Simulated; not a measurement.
Values are calculated unless marked as measured or tabulated.
I V, 49 electrons, occupied as [Kr] 4d10 5s2 4f1 (not the ground configuration). Level of theory: scalar-relativistic Kohn-Sham, exchange-only LDA, spin-polarised, spherical densities, point nucleus; open shells are filled with parallel spins first (spin-orbit coupling, left out, can overturn this in heavy ions) (a radial shooting solver on a logarithmic mesh with Libxc functionals).

Radial electron density D(r) = 4 pi r^2 rho(r):

```
   r/bohr * D(r) (the largest magnitude, 88.6, reaches the edge; | marks zero)
 0.002568 |     *
 0.003425 |        *
 0.004532 |            *
 0.006044 |                   *
 0.008062 |                          *
  0.01075 |                                 *
  0.01423 |                                       *
  0.01898 |                                          *
  0.02531 |                                        *
  0.03349 |                                     *
  0.04466 |                                      *
  0.05957 |                                              *
  0.07945 |                                                      *
   0.1051 |                                                  *
   0.1402 |                                        *
    0.187 |                                        *
   0.2474 |                                             *
     0.33 |                                 *
   0.4402 |                *
   0.5871 |               *
   0.7768 |                *
    1.036 |         *
    1.382 |   *
    1.828 | *
    2.438 |*
    3.252 *
    4.338 *
    5.739 *
    7.655 *
```

D(r) has 4 maxima, at r = 0.0191, 0.0840, 0.244, 0.700 bohr, and minima at 0.0372, 0.159, 0.512 bohr, inside which lie 1.98, 11.16, 29.01 electrons.

The calculation behind this took 0.36 s on one thread (processor not recorded).
